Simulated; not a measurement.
The numbers below are computed, except where a source is named.
Rf2+, 102 electrons, occupied as [Rn] 5f14 7s2.

Level of theory: scalar-relativistic Kohn-Sham, LDA (Slater exchange, Perdew-Wang correlation), spin-unpolarised, spherical densities, point nucleus (a radial shooting solver on a logarithmic mesh with Libxc functionals).

Energy parts (eV):
part                       energy
total                 -1047789.34
kinetic                1321537.87
electron-nucleus      -2733660.15
Hartree                 379969.90
exchange-correlation    -15636.96

Orbitals (lengths in bohr, moments of r in powers of bohr; r(max) is where P^2 peaks):
orbital  occ.  eigenvalue (eV)    r(max)
1s          2        -158220.2  0.006315
2s          2        -31107.31   0.03935
2p          6        -24422.58   0.03522
3s          2        -8162.816    0.1127
3p          6        -6359.873    0.1191
3d         10        -5107.553   0.09804
4s          2        -2237.585    0.2498
4p          6        -1653.160    0.2741
4d         10        -1176.196    0.2765
4f         14        -706.1083    0.2348
5s          2        -545.2983    0.5038
5p          6        -355.1353    0.5694
5d         10        -188.2650    0.6318
6s          2         -96.9015     1.043
6p          6         -52.2176     1.278
5f         14         -36.4600    0.7421
7s          2         -20.7169     2.523

The highest occupied level is 7s at -20.717 eV. The density falls to 0.001 e/bohr^3 at r = 4.23 bohr. Summed over all electrons, <r^2> = 60.97 bohr^2, which gives a Langevin (diamagnetic) susceptibility term of -48.3 x 10^-6 cm^3/mol. For comparison, the ionisation energy in NIST's Atomic Spectra Database is 23.84 eV (theoretical). In exact Kohn-Sham theory the highest level is minus the ionisation energy, but local and semilocal functionals leave it too shallow, through self-interaction and a potential that decays too fast; potentials with the right tail come closer.

Beside tabulated values, note that scalar-relativistic runs lack spin-orbit coupling.

Cost: the calculation behind this took 0.21 s of wall time on one thread (processor not recorded).
